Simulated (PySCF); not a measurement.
Radial density of Rf(73+) (rutherfordium, charge +73)

UHF, [Ar] 3d10 4s2 4p1, 2P determinant. Computed with PySCF 2.14 in an uncontracted even-tempered set (17 s from 13 bohr⁻², ratio 2.5; 11 p from 17 bohr⁻², ratio 2.5; 7 d from 30 bohr⁻², ratio 2.5; 4 f from 79 bohr⁻², ratio 2.7; 4 g from 120 bohr⁻², ratio 2.7), with the non-relativistic Hamiltonian (point nucleus).

```
r (bohr)  4πr²ρ (e/bohr)  4πr²(ρα − ρβ)
0.000233          0.5306         0.0000
0.000392           1.452         0.0000
0.000659           3.887         0.0000
 0.00111           10.02         0.0001
 0.00186           24.22         0.0005
 0.00314           52.63         0.0034
 0.00527           95.83         0.0210
 0.00887           131.8         0.1127
  0.0149           128.7         0.4561
  0.0251           137.5         1.0657
  0.0422           190.2         0.5949
  0.0710           153.6         0.4734
   0.119           166.2         1.7502
   0.201           47.73         1.9617
   0.338           11.92         3.7170
   0.568          0.1499         0.0267
```

A non-relativistic calculation at this Z misses sizeable relativistic shifts. Spin-orbit coupling, absent here, splits the open shell strongly.
